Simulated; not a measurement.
One change: `C=N[SiH2]NC` becomes `CN[SiH2][GaH2]`.

PBE0-D4/def2-TZVP geometries, multiplicity 1. Each molecule was computed in one conformer, which needn't be the lowest.

Scalar relativity is left out up to krypton.

```tsv
property	`C=N[SiH2]NC`
size of the dipole moment (PBE/def2-TZVPP) / D	1.16
HOMO–LUMO gap (PBE0/def2-TZVPP) / eV	6.00
size of the dipole moment (ωB97M-V/def2-TZVPP) / D	1.21
HOMO energy (PBE/def2-TZVPP) / eV	-5.43
HOMO–LUMO gap (B3LYP/def2-TZVPP) / eV	5.54
HOMO energy (ωB97M-V/def2-TZVPP) / eV	-9.12
```

Task: What does the change do to each property? (Best estimate.)

Result: the program gave:
| property | `CN[SiH2][GaH2]` | shift |
| --- | --- | --- |
| size of the dipole moment (PBE/def2-TZVPP) / D | 1.32 | 0.16 |
| HOMO–LUMO gap (PBE0/def2-TZVPP) / eV | 4.76 | -1.24 |
| size of the dipole moment (ωB97M-V/def2-TZVPP) / D | 1.28 | 0.07 |
| HOMO energy (PBE/def2-TZVPP) / eV | -5.41 | 0.02 |
| HOMO–LUMO gap (B3LYP/def2-TZVPP) / eV | 4.30 | -1.24 |
| HOMO energy (ωB97M-V/def2-TZVPP) / eV | -9.00 | 0.12 |

With PBE0 the HOMO rises by 0.06 eV and the LUMO falls by 1.19 eV, so the gap narrows by about 1.25 eV. PBE moves the HOMO by 0.02 eV and ωB97M-V by 0.12 eV. Dipoles are sizes alone; their direction can turn.

B3LYP here is the variant with VWN-RPA as its local correlation; programs differ in this.

Positive LUMOs are unbound, so they and the gaps depend on the basis.

Wall-clock times of runs on species here (12 to 13 atoms): PBE0-D4/def2-TZVPP single point (2 runs), 2.6 to 4.7 s each on 2 to 4 threads; PBE0-D4/def2-TZVP vibrational analysis, 1.7 min on one NVIDIA H100 GPU, with 2 threads. They ran on AMD EPYC 7R13 or Arm Neoverse V2. The hosts and some GPUs were shared with other jobs. The program was a development build.
